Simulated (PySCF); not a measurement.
## How methods differ on the fine-structure interval of Cf⁷¹⁺

Cf⁷¹⁺ [Ar] 3d9 [3d3/2^4 3d5/2^5, M_J = 5/2] → Cf⁷¹⁺ [Ar] 3d9 [3d3/2^3 3d5/2^6, M_J = 3/2], as a difference of total energies. Calculation: PySCF 2.14, in an uncontracted even-tempered set (15 s from 26 bohr⁻², ratio 2.8; 13 p from 34 bohr⁻², ratio 2.8; 8 d from 34 bohr⁻², ratio 2.8; 3 f from 120 bohr⁻², ratio 3); the two-component X2C-1e Hamiltonian. Correlated levels: [Ne] frozen; the 70 highest virtual spinors dropped. "Screened" scales the spin-orbit matrix elements by Boettger's factors to mimic the two-electron term; Breit and QED terms are absent.

```
                    method  fine-structure interval (cm⁻¹)
 GHF (screened spin-orbit)                         2100900
GMP2 (screened spin-orbit)                         2100000
     GHF (bare spin-orbit)                         2344400
```
